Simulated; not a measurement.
Reactions of CH$_{6}$F$_{2}$SiSn (`[CH3][SnH]([F])[SiH2]F`).

Computed with an electronic-structure code on PBE0-D4/def2-TZVP structures; ΔE is electronic, products minus reactants. CCSD(T)/CBS adds triple-zeta CCSD(T) − MP2 to the extrapolated MP2 energy (def2 sets, frozen cores). This one scheme is used for every species, atoms too. DFT in def2-TZVPP. No spin–orbit coupling; open shells (•) take unrestricted orbitals. Spin–orbit coupling would lower the free atoms: a little for C, F, Si; strongly for Sn. Elements past krypton have def2 core potentials. Bonds to Br, Sn are less sure, by a few kJ/mol each and by 10 to 20 or more in all where they break to atoms, as the def2 sets lack core-valence functions. Scalar relativity is left out up to krypton. One conformer a species, not always the lowest. Close contacts that the SMILES don't draw, and that count in the energies: Br···B 2.32 Å in `BCBr`.

```json
{"reaction": "`[CH3][SnH]([F])[SiH2]F` → `FC[SiH2][SnH2][F]`", "CCSD(T)/CBS(def2) (kJ/mol)": "233"}
{"reaction": "`[CH3][SnH]([F])[SiH2]F` → `[CH3][SnH2][F]` + `F[SiH]`", "CCSD(T)/CBS(def2) (kJ/mol)": "?"}
{"reaction": "`[CH3][SnH]([F])[SiH2]F` + `N[SiH2]S` → `N[SiH2]S[SiH2]F` + `[CH3][SnH2][F]`", "CCSD(T)/CBS(def2) (kJ/mol)": "-63"}
{"reaction": "`[CH3][SnH]([F])[SiH2]F` + `BCBr` → `[CH3][SnH]([F])[Br]` + `BC[SiH2]F`", "CCSD(T)/CBS(def2) (kJ/mol)": "-166"}
{"reaction": "`[CH3][SnH]([F])[SiH2]F` → C• + 2 F• + 6 H• + Si• + Sn•", "CCSD(T)/CBS(def2) (kJ/mol)": "3684"}
{"reaction": "`[CH3][SnH]([F])[SiH2]F` + `CO[SiH](O)F` → `CO[SiH](F)O[SiH2]F` + `[CH3][SnH2][F]`", "CCSD(T)/CBS(def2) (kJ/mol)": "?"}
{"reaction": "`[CH3][SnH]([F])[SiH2]F` + `NC(=O)S` → `[CH3][SnH]([F])[SH]` + `NC(=O)[SiH2]F`", "CCSD(T)/CBS(def2) (kJ/mol)": "?"}
{"reaction": "`[CH3][SnH]([F])[SiH2]F` + `C=CN[SiH2]Cl` → `F[SiH2]N[SiH2]Cl` + `C=[CH][SnH]([CH3])[F]`", "CCSD(T)/CBS(def2) (kJ/mol)": "-98"}
{"reaction": "`[CH3][SnH]([F])[SiH2]F` + `BC(O)[SiH3]` → `[CH3][SnH2][SiH2]F` + `OC([SiH3])BF`", "CCSD(T)/CBS(def2) (kJ/mol)": "-77"}
{"reaction": "`[CH3][SnH]([F])[SiH2]F` + diethyl ether → `CC[O][SnH]([CH3])[F]` + `CC[SiH2]F`", "CCSD(T)/CBS(def2) (kJ/mol)": "-94"}
```

(1) Fill in the missing values. (An estimate is asked.)

Largest T1 diagnostic: 0.015, for `NC(=O)[SiH2]F`.

Results:

(1) Computed: `[CH3][SnH]([F])[SiH2]F` → `[CH3][SnH2][F]` + `F[SiH]`: +217.5 kJ/mol; `[CH3][SnH]([F])[SiH2]F` + `CO[SiH](O)F` → `CO[SiH](F)O[SiH2]F` + `[CH3][SnH2][F]`: -115.1 kJ/mol; `[CH3][SnH]([F])[SiH2]F` + `NC(=O)S` → `[CH3][SnH]([F])[SH]` + `NC(=O)[SiH2]F`: -77.3 kJ/mol.

Wall-clock times of runs on species here (3 to 15 atoms): PBE0-D4/def2-TZVPP single point (23 runs), 0.4 to 9 s each on 2 to 4 threads, plus one NVIDIA H100 GPU for 2 of the runs; PBE0-D4/def2-TZVP relaxation (23 runs), 3 to 95 s each on 2 to 4 threads, plus one NVIDIA H100 GPU for 5 of the runs; CCSD(T)/def2-TZVPP single point (23 runs), 0.75 s to 7.9 min each on 2 to 4 threads, plus one NVIDIA H100 GPU for 5 of the runs; PBE0-D4/def2-TZVP vibrational analysis (16 runs), 3.7 s to 3.2 min each on 2 to 4 threads, plus one NVIDIA H100 GPU for one of the runs. They ran on various AMD EPYC, Arm Neoverse and Intel Xeon processors (where recorded). Some hosts and some GPUs were shared, so the times are rough. The program was a development build.
